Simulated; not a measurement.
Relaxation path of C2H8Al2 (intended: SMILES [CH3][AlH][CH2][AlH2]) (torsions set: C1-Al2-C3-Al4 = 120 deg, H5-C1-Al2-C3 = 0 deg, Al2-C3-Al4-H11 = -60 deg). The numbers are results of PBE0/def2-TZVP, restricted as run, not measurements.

SMILES: [CH3][AlH][CH2][AlH2]
```xyz
12

C     -0.0178     2.1471     0.9643
Al     0.6168     0.2794     0.6972
C     -0.6468    -1.1069     0.0336
Al     0.0373    -1.8437    -1.6843
H     -1.0910     2.2159     0.6925
H      0.5726     2.8316     0.3212
H      0.1151     2.4325     2.0280
H      2.1309    -0.1073     1.0232
H     -1.6461    -0.6532    -0.1273
H     -0.7251    -1.9230     0.7809
H      0.2528    -0.8778    -2.9371
H      0.4015    -3.3946    -1.7922
```
Charge 0, spin multiplicity 1.

Energy above the end point at the optimiser's evaluations (trial steps that it rejected included):

| evaluation | kcal/mol |
|---|---|
| 1 | 2.86 |
| 2 | 1.12 |
| 3 | 0.74 |
| 5 | 0.50 |
| 6 | 0.43 |
| 7 | 0.38 |
| 8 | 0.26 |
| 9 | 0.26 |
| 11 | 0.09 |
| 12 | 0.07 |
| 13 | 0.05 |
| 14 | 0.05 |
| 16 | 0.02 |
| 17 | 0.01 |
| 18 | 0.02 |
| 19 | 0.00 |
| 20 | 0.00 |
| 22 | 0.00 |
| 23 | 0.00 |
| 24 | 0.00 |

Distances along the way (Å):

```
evaluation  C3–Al4  Al2–C3  C1–Al2
----------  ------  ------  ------
1             1.99    1.99    1.99
5             1.94    1.95    1.95
10            1.93    1.94    1.95
14            1.94    1.94    1.96
19            1.93    1.94    1.95
24            1.93    1.94    1.95
```

Outcome: the intended bonds are there; minimum (C1).
